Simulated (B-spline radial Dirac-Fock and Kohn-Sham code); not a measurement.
Diagram lines of Hs¹¹⁺

System: Hs¹¹⁺, [Rn] 5f11 (tabulated as the ground configuration, which this calculation does not bear out).

Model: Dirac-Fock energy differences between relaxed states, corrected for Breit and QED terms. Program: a radial atomic solver. A line energy is the difference of two single-hole energies; the list is a selection of electric-dipole transitions between resolved j subshells. No correlation.

```tsv
line	energy (keV)	wavelength (Å)
K-P3	173.026	0.071656
K-P2	172.985	0.071673
K-O3	172.640	0.071817
K-O2	172.475	0.071885
Kβ2' (K-N3)	171.227	0.072409
Kβ2'' (K-N2)	170.631	0.072662
Kβ1 (K-M3)	166.328	0.074542
Kβ3 (K-M2)	164.223	0.075497
Kα1 (K-L3)	148.039	0.083751
Kα2 (K-L2)	139.322	0.088991
L1-P3	34.762	0.35667
L1-P2	34.721	0.35709
```
